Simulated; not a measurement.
Q: Spin polarisation of the 4f12 shell in neutral erbium. Start: [Xe] 4f(up 6, down 6) 6s2; electrons of 4f are moved from spin down to spin up, other shells keep equal spins. Calculated with a radial shooting solver on a logarithmic mesh with Libxc functionals: non-relativistic Kohn-Sham, r2SCAN, spin-polarised, spherical densities, point nucleus; meta-GGA in the generalised Kohn-Sham scheme. Estimate the energy gained and the exchange splitting at a moment of 2 Bohr magnetons.

A: At moment 2 the spin-polarisation energy is -1.066 eV and the 4f exchange splitting 2.132 eV, that is 1.066 eV per Bohr magneton; E = -I m^2/4 would give I = 1.066 eV.

Cost: of two timed runs behind this, the shorter needed 0.21 s of wall time and the longer 0.22 s, on one thread (processor not recorded).
